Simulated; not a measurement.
The numbers below are computed, except where a source is named.
All-electron atom: Pt V in [Xe] 4f14 5d6.

Level of theory: Dirac Kohn-Sham, LDA (Slater exchange, Perdew-Wang correlation), spin-unpolarised, spherical densities, point nucleus; open shells fill j = l - 1/2 first (a radial shooting solver on a logarithmic mesh with Libxc functionals).

Energy parts (hartree):
| part | energy |
|---|---|
| total | -18432.5580 |
| kinetic | 21092.5028 |
| electron-nucleus | -46226.6688 |
| Hartree | 7046.6881 |
| exchange-correlation | -345.0801 |

Orbitals (lengths in bohr, moments of r in powers of bohr):
orbital  occ.  eigenvalue (hartree)      <r^2>       <r^4>
1s1/2       2             -2877.563  0.0004064   4.526e-07
2s1/2       2             -506.7244   0.006149  0.00006628
2p1/2       2             -485.8388   0.004359  0.00003948
2p3/2       4             -422.3593   0.005549  0.00006038
3s1/2       2             -120.4380    0.04000    0.002420
3p1/2       2             -111.0542    0.03650    0.002114
3p3/2       4             -97.10246    0.04296    0.002893
3d3/2       4             -81.44298    0.03300    0.001926
3d5/2       6             -78.43378    0.03476    0.002117
4s1/2       2             -27.32699     0.1948     0.05496
4p1/2       2             -23.34859     0.1991     0.05891
4p3/2       4             -20.01630     0.2325     0.08023
4d3/2       4             -13.49255     0.2469     0.09720
4d5/2       6             -12.87283     0.2589      0.1068
5s1/2       2              -5.59550      1.004       1.457
4f5/2       6              -4.52734     0.3184      0.2106
4f7/2       8              -4.40000     0.3276      0.2234
5p1/2       2              -4.30896      1.174       2.051
5p3/2       4              -3.73605      1.394       2.895
5d3/2       4              -1.97820      2.288       8.436
5d5/2       2              -1.91244      2.414       9.374

The highest occupied level is 5d5/2 at -52.040 eV. The density falls to 0.001 e/bohr^3 at r = 3.13 bohr.

The calculation behind this took 0.23 s of wall time on one thread (processor not recorded).
